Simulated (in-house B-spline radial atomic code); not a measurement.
A run on Tb⁻ that did not converge. Method: scalar-relativistic (X2C) PBE0, spin-polarised, spherical fractional occupations, Fermi nucleus of rms radius 5.06 fm; computed with a B-spline radial code for spherical atoms.

Command:
```bash
python run_scf.py task.json out
```
Settings (nuclear radius in fm, mass in u):
```
Z                65
configuration    [Xe] 4f10 6s2
hamiltonian      x2c
method           pbe0
spin_polarised   True
nucleus          fermi
rms_radius       5.06
atomic_mass      158.92535
speed_of_light   137.035999084
```

First and last ten iterations of the last attempt (damped for 15 steps, keeping 80 % of the old Fock matrix, then DIIS):
```
 iter        energy (Eh)    residual
    1      -11663.738402    7.01e-01
    2      -11660.845380    1.31e+00
    3      -11683.921081    8.34e-01
    4      -11696.463889    5.00e-01
    5      -11702.786600    3.16e-01
    6      -11705.701404    2.04e-01
    7      -11706.927708    1.21e-01
    8      -11707.419709    7.50e-02
    9      -11707.638128    5.40e-02
   10      -11705.817342    1.77e-01
  111      -11706.591282    1.08e-01
  112      -11706.560691    1.10e-01
  113      -11707.522334    6.97e-02
  114      -11706.588207    1.08e-01
  115      -11706.497108    1.14e-01
  116      -11706.496737    1.15e-01
  117      -11706.457024    1.16e-01
  118      -11706.507912    1.13e-01
  119      -11707.507376    7.00e-02
  120      -11706.116284    1.28e-01
 not converged after 120 iterations
```

The smallest residual met was 5.4e-02; the threshold is about 6e-07. No energy from this run should be used.Radii and densities under X2C are those of the two-component orbitals, without the picture-change correction, which makes inner s shells of heavy atoms about 5 % too small.

Run time: the run behind this lasted 6.5 s of wall time on one thread (processor not recorded).
